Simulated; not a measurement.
Q: Species: Cm XVII. Configuration: [Hg]. All-electron calculation, Dirac Kohn-Sham, exchange-only PBE, spin-unpolarised, spherical densities, finite nucleus; Fermi nuclear charge, rms radius 5.8153 fm. Program: a radial shooting solver on a logarithmic mesh with Libxc functionals.

Spin-orbit splittings of the eigenvalues, e(l+1/2) - e(l-1/2), with zeta = 2 splitting/(2l+1) and mean radii in bohr:

| shell | occ. | splitting (eV) | zeta (eV) | <r> j=l-1/2 | <r> j=l+1/2 |
|---|---|---|---|---|---|
| 2p | 6 | 4739 | 3159 | 0.04254 | 0.05333 |
| 3p | 6 | 1104 | 736.2 | 0.1292 | 0.1485 |
| 3d | 10 | 218.5 | 87.40 | 0.1277 | 0.1334 |
| 4p | 6 | 295.0 | 196.7 | 0.2958 | 0.3332 |
| 4d | 10 | 53.56 | 21.43 | 0.3279 | 0.3389 |
| 4f | 14 | 14.53 | 4.153 | 0.3234 | 0.3287 |
| 5p | 6 | 76.92 | 51.28 | 0.6247 | 0.6960 |
| 5d | 10 | ? | ? | 0.7495 | 0.7706 |

Estimate the 5d splitting.

A: 12.40 eV (zeta = 4.958 eV).

The calculation behind this needed 0.14 s of wall time on one thread (processor not recorded).
